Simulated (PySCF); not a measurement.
BF$_{2}$, charge +1, singlet, at a GFN2-xTB geometry (a state made from the parent by changing its charge), with bond 1-2 at 2.4 times its length; CASSCF(8,6)/def2-SVP (PySCF).

PySCF was given this input:
```python
from pyscf import gto, scf, mcscf
import numpy

mol = gto.M(
    atom='''
F     0.000000    0.000000   -2.925499
B     0.000000    0.000000    0.000000
F     0.000000    0.000000    1.218958
''',
    basis='def2-svp',
    charge=1,
    spin=0,
    verbose=4,
)

mf = scf.RHF(mol)
mf.kernel()
mc = mcscf.CASSCF(mf, 6, 8)
mc.fix_spin_(ss=0.0)
mc.kernel()
occ = numpy.linalg.eigvalsh(mc.fcisolver.make_rdm1(mc.ci, mc.ncas, mc.nelecas))[::-1]
ss = mc.fcisolver.spin_square(mc.ci, mc.ncas, mc.nelecas)[0]
print('natural occupations', occ.round(4), ' <S^2>', round(ss, 4))
```

Problem. Predict the main parts of the log of this PySCF run.

Solution. 
```
PySCF version 2.14.0

[INPUT] verbose = 4
[INPUT] num. atoms = 3
[INPUT] num. electrons = 22
[INPUT] charge = 1
[INPUT] spin (= nelec alpha-beta = 2S) = 0
[INPUT] symmetry False subgroup None
[INPUT] Mole.unit = angstrom
[INPUT] Symbol           X                Y                Z      unit          X                Y                Z       unit  Magmom
[...]
nuclear repulsion = 38.0176489519962
number of shells = 18
number of NR pGTOs = 72
number of NR cGTOs = 42
basis = def2-svp
ecp = {}

******** <class 'pyscf.scf.hf.RHF'> ********
method = RHF
initial guess = minao
damping factor = 0
level_shift factor = 0
DIIS = <class 'pyscf.scf.diis.CDIIS'>
diis_start_cycle = 1
diis_space = 8
diis_damp = 0
SCF conv_tol = 1e-09
SCF conv_tol_grad = None
SCF max_cycles = 50
direct_scf = True
direct_scf_tol = 1e-13
Set gradient conv threshold to 3.16228e-05
Initial guess from minao.
init E= -223.023462143355
[...]
cycle= 1 E= -222.301747593289  delta_E= 0.722  |g|= 0.916  |ddm|= 1.81
[...]
cycle= 2 E= -210.729793088486  delta_E= 11.6  |g|= 3.22  |ddm|=    4
[...]
cycle= 3 E= -222.406423977977  delta_E= -11.7  |g|= 0.747  |ddm|= 3.95
[...]
cycle= 4 E= -222.49718971791  delta_E= -0.0908  |g|= 0.522  |ddm|= 0.255
[...]
cycle= 5 E= -222.678655180722  delta_E= -0.181  |g|= 0.199  |ddm|= 0.709
[...]
cycle= 6 E= -222.714147521075  delta_E= -0.0355  |g|= 0.169  |ddm|= 0.366
[...]
cycle= 7 E= -222.711092248509  delta_E= 0.00306  |g|= 0.266  |ddm|= 0.253
[...]
cycle= 8 E= -222.70817639492  delta_E= 0.00292  |g|= 0.289  |ddm|= 0.0313
[...]
cycle= 9 E= -222.720255747515  delta_E= -0.0121  |g|= 0.151  |ddm|= 0.109
[...]
cycle= 10 E= -222.72437402456  delta_E= -0.00412  |g|= 0.0284  |ddm|= 0.0951
[...]
cycle= 11 E= -222.724530719331  delta_E= -0.000157  |g|= 0.00273  |ddm|= 0.0221
[...]
cycle= 12 E= -222.724532832924  delta_E= -2.11e-06  |g|= 0.0004  |ddm|= 0.00317
[...]
cycle= 13 E= -222.724532888856  delta_E= -5.59e-08  |g|= 0.000105  |ddm|= 0.000645
[...]
cycle= 14 E= -222.724532891972  delta_E= -3.12e-09  |g|= 1.6e-05  |ddm|= 9.49e-05
[...]
cycle= 15 E= -222.724532892044  delta_E= -7.25e-11  |g|= 3.59e-06  |ddm|= 1.83e-05
[...]
Extra cycle  E= -222.724532892043  delta_E= 9.66e-13  |g|= 3.86e-06  |ddm|= 5.74e-06
converged SCF energy = -222.724532892043

******** <class 'pyscf.mcscf.mc1step.CASSCF'> ********
CAS (4e+4e, 6o), ncore = 7, nvir = 29
max_cycle_macro = 50
max_cycle_micro = 4
conv_tol = 1e-07
conv_tol_grad = None
orbital rotation max_stepsize = 0.02
[...]
CASCI E = -222.901279217896  S^2 = 0.0000000
[...]
macro iter  40 (  7 JK    2 micro), CASSCF E = -222.941448993538  dE = -1.27774241e-05  S^2 = 0.0000000
               |grad[o]|=0.00101  |grad[c]|=0.00544  |ddm|=0.000331  |maxRot[o]|=0.0699
macro iter  41 (  7 JK    2 micro), CASSCF E = -222.941462625290  dE = -1.36317518e-05  S^2 = 0.0000000
               |grad[o]|=0.00101  |grad[c]|=0.005  |ddm|=0.000368  |maxRot[o]|=0.0699
macro iter  42 (  7 JK    2 micro), CASSCF E = -222.941477656775  dE = -1.50314851e-05  S^2 = 0.0000000
               |grad[o]|=0.00102  |grad[c]|=0.00457  |ddm|=0.000427  |maxRot[o]|=0.0699
macro iter  43 (  7 JK    2 micro), CASSCF E = -222.941495286258  dE = -1.76294835e-05  S^2 = 0.0000000
               |grad[o]|=0.00105  |grad[c]|=0.0042  |ddm|=0.000527  |maxRot[o]|=0.0699
macro iter  44 (  7 JK    2 micro), CASSCF E = -222.941518373820  dE = -2.30875620e-05  S^2 = 0.0000000
               |grad[o]|=0.00111  |grad[c]|=0.00394  |ddm|=0.00073  |maxRot[o]|=0.0699
macro iter  45 (  7 JK    2 micro), CASSCF E = -222.941555334456  dE = -3.69606358e-05  S^2 = 0.0000000
               |grad[o]|=0.00124  |grad[c]|=0.0039  |ddm|=0.00121  |maxRot[o]|=0.0699
macro iter  46 ( 19 JK    4 micro), CASSCF E = -222.941638535817  dE = -8.32013610e-05  S^2 = 0.0000000
               |grad[o]|=0.00141  |grad[c]|=0.00147  |ddm|=0.00229  |maxRot[o]|=0.111
macro iter  47 (  7 JK    2 micro), CASSCF E = -222.941687988200  dE = -4.94523832e-05  S^2 = 0.0000000
               |grad[o]|=0.00173  |grad[c]|=0.00367  |ddm|=0.00181  |maxRot[o]|=0.0693
macro iter  48 ( 18 JK    4 micro), CASSCF E = -222.941796027415  dE = -1.08039215e-04  S^2 = 0.0000000
               |grad[o]|=0.00159  |grad[c]|=0.00173  |ddm|=0.00359  |maxRot[o]|=0.059
macro iter  49 ( 21 JK    4 micro), CASSCF E = -222.941844133327  dE = -4.81059118e-05  S^2 = 0.0000000
               |grad[o]|=0.0016  |grad[c]|=0.00159  |ddm|=0.00215  |maxRot[o]|=0.0711
macro iter  50 (  6 JK    2 micro), CASSCF E = -222.941868171286  dE = -2.40379591e-05  S^2 = 0.0000000
               |grad[o]|=0.00162  |grad[c]|=0.000853  |ddm|=0.00068  |maxRot[o]|= 0.05
1-step CASSCF not converged,  50 macro (439 JK 114 micro) steps
CASSCF canonicalization
Density matrix diagonal elements [1.98605526 1.99984037 1.99813394 1.2027594  0.79787343 0.0153376 ]
CASSCF energy = -222.941868171286
CASCI E = -222.941868171286  E(CI) = -20.8213880672180  S^2 = 0.0000000
natural occupations [1.9999 1.9993 1.9858 1.2051 0.7955 0.0144]  <S^2> 0.0
```

Convergence was not reached.
